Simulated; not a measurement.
`C[SiH2][Te][SiH3]` + `O[SiH](F)[SiH3]` → `F[SiH]([SiH3])O[SiH3]` + `C[SiH2][TeH]` at 700 K and 1 bar (ligand exchange at the Si–Te bond).

Computed with an electronic-structure code on PBE0-D4/def2-TZVP structures; ΔE is electronic, products minus reactants. CCSD(T)/CBS adds triple-zeta CCSD(T) − MP2 to the extrapolated MP2 energy (def2 sets, frozen cores). def2 core potentials past Kr. For Te outer-core shells are correlated without core-valence functions, which leaves a few kJ/mol of doubt a bond. Each species was taken in one conformer, which may not be the lowest.

| species | CCSD(T)/CBS energy (Eh) | H − E (kJ/mol) | S (J/(mol·K)) |
| --- | --- | --- | --- |
| `C[SiH2][Te][SiH3]` | -888.79691 | 300.4 | 540.7 |
| `O[SiH](F)[SiH3]` | -756.23815 | 208.0 | 452.3 |
| `F[SiH]([SiH3])O[SiH3]` | -1046.55730 | 273.9 | 559.2 |
| `C[SiH2][TeH]` | -598.49179 | 226.3 | 435.3 |

H − E and S are ideal-gas, rigid-rotor, harmonic terms from PBE0-D4/def2-TZVP, for one conformer and one mirror image of each species. 1 Eh = 2625.50 kJ/mol, R = 8.31446 J/(mol·K).

Task: By hand: ΔE, ΔH, ΔS and ΔG.

Result: ΔE = (-1046.55730) + (-598.49179) − (-888.79691) − (-756.23815) = -0.01403 Eh = -36.8 kJ/mol. Δ(H − E) = 273.9 + 226.3 − 300.4 − 208.0 = -8.2, so ΔH = -45.0 kJ/mol. ΔS = 559.2 + 435.3 − 540.7 − 452.3 = 1.5 J/(mol·K). ΔG = -45.0 − 700 × (1.5)/1000 = -46.0 kJ/mol.

Task: By hand: the equilibrium constant, and the temperature at which ΔG would vanish if ΔH and ΔS stayed fixed.

Result: log₁₀ K = −ΔG/(RT ln 10) = 3.4. ΔH and −TΔS have one sign here, so there is no such temperature.

The number of gas molecules stays the same, so ΔS is small and ΔH decides. A doubt of 5 kJ/mol in ΔE shifts log₁₀ K by 0.4 here. Other conformers and mirror images would add mixing entropy, several J/(mol·K) or more a flexible species. Modes under 60 cm⁻¹, often nearly free rotors, make the harmonic entropy too high. These are equilibria of isolated gas molecules and say nothing of rates. Largest T1 diagnostic: 0.013 (customary marks: 0.02 for closed shells, 0.045 for open ones).

ΔS is within the doubt of such terms, so its sign, and with it that verdict, could turn.

Wall-clock times of runs on species here (9 to 12 atoms): PBE0-D4/def2-TZVP relaxation (4 runs), 22 s to 7.6 min each; PBE0-D4/def2-TZVP vibrational analysis (4 runs), 2.1 to 5 min each. They ran on 2 to 4 threads of Arm Neoverse V1 (where recorded). Some hosts were shared with other jobs. The program was a development build.
